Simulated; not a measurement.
Values are calculated unless marked as measured or tabulated.
Q: The table gives one normalised radial function P(r) = r R(r) (large component) of Th in [Rn] 6d2 7s2 (r in bohr). Level of theory: Dirac Kohn-Sham, LDA (Slater exchange, Perdew-Zunger correlation), spin-unpolarised, spherical densities, finite nucleus; open shells fill j = l - 1/2 first; Fermi nuclear charge, rms radius 5.7848 fm (a radial shooting solver on a logarithmic mesh with Libxc functionals).

r,P
0.001061,0.0000
0.001462,0.0000
0.002013,0.0000
0.002772,0.0001
0.003817,0.0002
0.005257,0.0004
0.007182,0.0009
0.00989,0.0021
0.01362,0.0049
0.01876,0.0108
0.02583,0.0224
0.03557,0.0431
0.04899,0.0742
0.06746,0.1088
0.0929,0.1232
0.1279,0.0801
0.1762,-0.0348
0.2426,-0.1552
0.3341,-0.1473
0.4601,0.0394
0.6337,0.2470
0.8727,0.2315
1.192,-0.0470
1.642,-0.4023
2.261,-0.5943
3.114,-0.5611
4.288,-0.3946
5.905,-0.2081
8.132,-0.0767
11.2,-0.0178

Which n and l does it have? It may be an empty orbital.

A: n = 6, l = 2: the number of nodes gives n - l - 1 = 3, the rise at small r points to l (this Dirac orbital starts outside the nucleus as r^gamma with gamma = sqrt((l + 1)^2 - (Z/c)^2) = 2.93; the j = 5/2 orbital of l + 1 starts with the same power, but with a smaller coefficient, and then steepens), and the extent must fit the shell. The curve is that of 6d5/2; the two j differ most near the nucleus, where j = l - 1/2 has the larger amplitude, and in heavy atoms j = l - 1/2 is also the more compact. 6d5/2 (empty): eigenvalue -2.882 eV, 3 radial nodes at r = 0.162, 0.436, 1.14 bohr, <r> = 3.25 bohr, 90 % of the charge inside 5.08 bohr.

Run time: the calculation behind this took 0.19 s (wall time) on one thread (processor not recorded).
